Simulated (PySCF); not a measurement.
# Removing the step error of a finite difference

System: H$_{4}$AlClN$_{2}$, singlet, at a GFN2-xTB geometry (such geometries of metal compounds can be far from the true shape), atoms displaced at random by about 0.08 Å a coordinate. Level: HF/6-31G, gradient in PySCF. Sums are taken with unrounded values, so a last digit can differ.

Central differences of the energy along y of atom 3 gave a gradient component of -0.045378 Eh/bohr at step 0.05 and -0.045938 Eh/bohr at step 0.2 (atomic units).

Task: Extrapolate to zero step.

Result: The leading error of a symmetric difference goes as h², so A(h) = A0 + c h². Then c = (-0.045938 - (-0.045378))/(0.2² - 0.05²) = -0.0150 (atomic units) and A0 = -0.045378 - c × 0.05² = -0.045340 Eh/bohr. The analytic value from the same program and level is -0.045342 Eh/bohr: the smaller step missed it by -0.000035, the extrapolation by 0.000002.
